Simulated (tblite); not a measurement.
Compound: C₈H₁₃P.
Cartesian coordinates in Å at the GFN2-xTB level; atoms count from 1:
```
atom  x, y, z in Å
C1     4.1006   -0.1193   -0.7968
C2     3.1326    0.7730   -0.9042
C3     1.6833    0.4389   -0.9314
P4     0.8436    1.0927    0.6198
C5    -0.7362    0.2234    0.4238
C6    -1.2821   -0.6644    1.2486
C7    -2.6437   -1.0949    0.7931
C8    -3.0025   -0.0554   -0.2815
C9    -1.6586    0.5406   -0.7260
H10    3.8937   -1.1758   -0.7367
H11    5.1382    0.1665   -0.7715
H12    3.3657    1.8287   -0.9576
H13    1.5233   -0.6394   -1.0079
H14    1.1969    0.9375   -1.7762
H15    1.4048    0.1452    1.4863
H16   -0.8276   -1.0652    2.1389
H17   -2.5951   -2.1048    0.3742
H18   -3.3652   -1.1125    1.6109
H19   -3.5540   -0.4917   -1.1124
H20   -3.6193    0.7270    0.1620
H21   -1.7163    1.6127   -0.9199
H22   -1.2925    0.0566   -1.6364
```

Method: GFN2-xTB as coded in tblite; computed harmonic values from a numerical Hessian at the method's own geometry, unscaled. Errors from tens to a few hundred cm⁻¹ against measured bands are possible. Modes of hydrogen on phosphorus can be 10 to 20 % off. One conformer, not necessarily the lowest.

Harmonic wavenumbers (cm⁻¹): 34.6, 48.4, 79.0, 96.5, 121.9, 218.0, 224.9, 259.7, 391.8, 418.1, 477.1, 588.2, 629.0, 717.0, 755.1, 780.6, 809.1, 839.0, 849.2, 886.7, 908.1, 916.9, 961.1, 973.7, 1007.0, 1016.4, 1038.5, 1065.9, 1082.1, 1105.5, 1113.0, 1166.4, 1184.1, 1187.1, 1195.6, 1221.8, 1286.0, 1288.8, 1292.8, 1318.9, 1408.0, 1436.5, 1468.4, 1475.0, 1494.9, 1666.0, 1709.0, 2251.2, 2927.2, 2933.9, 2936.2, 2949.7, 2978.8, 2984.0, 2994.0, 3013.2, 3055.5, 3095.7, 3108.4, 3126.2.

A = 3591, B = 610.1, C = 597.6 MHz; mass 140.075 u (most abundant isotopes); point group C1, symmetry number 1.

Problem. What is the zero-point energy?

Solution. ½Σν̃ = 40283 cm⁻¹ = 115.17 kcal/mol.

Problem. What is S at 298.15 K and 1 bar for an ideal gas of classical rigid rotors and harmonic oscillators?

Solution. Translation 40.75, rotation 29.89, vibration 32.84: S = 103.5 cal/(mol K).

Problem. And Cp and H(298.15 K) − H(0)?

Solution. Cp = 40.08 cal/(mol K), of which vibrations give 32.13 (their classical limit is 60 R = 119.2); H(298.15 K) − H(0) = 7.21 kcal/mol without the zero-point energy, 4.84 from vibrations.

Problem. What must be added to the electronic energy to get the Gibbs energy at 298.15 K and 1 bar?

Solution. ZPE + [H(298.15 K) − H(0)] − T·S = 115.17 + 7.21 − 30.85 = 91.53 kcal/mol.

Problem. Blend soft modes into free rotors: weight 1/[1 + (100 cm⁻¹/ν̃)⁴] for the oscillator and the rest for a rotor with moment μB/(μ + B), μ = h/(8π²ν), B = 10⁻⁴⁴ kg m². What vibrational entropy results?

Solution. 28.94 cal/(mol K) in place of 32.84, which changes −T·S at 298.15 K by +1.16 kcal/mol.

Problem. Which modes carry the vibrational entropy at 298.15 K?

Solution. 34.6 cm⁻¹: 5.55; 48.4 cm⁻¹: 4.88; 79.0 cm⁻¹: 3.92; 96.5 cm⁻¹: 3.52; 121.9 cm⁻¹: 3.07; 218.0 cm⁻¹: 1.98 cal/(mol K); the other 54 give 9.92 together.

Hindered rotation and anharmonicity are outside this model. Other conformers, if any are populated, would add a mixing term that is left out. The structure is chiral; the term R ln 2 for an equal mix with its mirror image is left out.

The GFN2-xTB harmonic vibrations run behind this (22 atoms in its input) needed 1 s on one thread of Arm Neoverse V1. The host was shared with other jobs.
